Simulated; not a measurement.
Reactions of `B[SiH2]C=N`.

Program: an electronic-structure code. Geometries: PBE0-D4/def2-TZVP. ΔE: electronic, gas phase. CBS: MP2 limit from def2 TZ/QZ plus the TZ coupled-cluster correction, frozen cores. This one scheme is used for every species. Functionals use def2-TZVPP. For Ga, Ge outer-core shells are correlated without core-valence functions, which leaves a few kJ/mol of doubt a bond. Scalar relativity is left out up to krypton. One conformer a species, not always the lowest. Close contacts that the SMILES don't draw, and that count in the energies: F···B 1.84 Å in `B[SiH2][SiH2]CF`.

```tsv
reaction	CCSD(T)/CBS(def2) (kJ/mol)
`B[SiH2]C=N` + `FC[SiH3]` → `B[SiH2][SiH2]CF` + `C=N`	-33
`B[SiH2]C=N` → `NB1C[SiH2]1`	-173
`B[SiH2]C=N` → `[SiH3]N1BC1`	-169
`B[SiH2]C=N` + `[OH][Ga]([Cl])[O][SiH3]` → `B[O][Ga]([Cl])[O][SiH3]` + `N=C[SiH3]`	?
`B[SiH2]C=N` → `C=NB[SiH3]`	-146
`B[SiH2]C=N` + H₂ → `N=C[SiH3]` + BH₃	-34
`B[SiH2]C=N` + `[CH3][GeH]([NH2])[NH2]` → `N=C[SiH2]N` + `[BH2][GeH]([CH3])[NH2]`	-38
`B[SiH2]C=N` + `C[O][AlH][NH2]` → `N=C[SiH3]` + `B[NH][AlH][O]C`	?
`B[SiH2]C=N` → `CN1B[SiH2]1`	-168
`B[SiH2]C=N` → `BN1C[SiH2]1`	?
```

Fill in the missing values. (Estimate.)

The calculation gave: `B[SiH2]C=N` + `[OH][Ga]([Cl])[O][SiH3]` → `B[O][Ga]([Cl])[O][SiH3]` + `N=C[SiH3]`: -152.4 kJ/mol; `B[SiH2]C=N` + `C[O][AlH][NH2]` → `N=C[SiH3]` + `B[NH][AlH][O]C`: -145.2 kJ/mol; `B[SiH2]C=N` → `BN1C[SiH2]1`: -158.7 kJ/mol.

Largest T1 diagnostic: 0.017, for `C=NB[SiH3]`.

Wall times of runs on species here (2 to 13 atoms): PBE0-D4/def2-TZVPP single point (19 runs), 0.05 to 6.5 s each on 2 to 4 threads, plus one NVIDIA H100 GPU for one of the runs; PBE0-D4/def2-TZVP vibrational analysis (14 runs), 0.15 s to 3.7 min each on 2 to 4 threads, plus one NVIDIA H100 GPU for one of the runs. They ran on various AMD EPYC, Arm Neoverse and Intel Xeon processors (where recorded). Some hosts and some GPUs were shared with other jobs. The program was a development build.
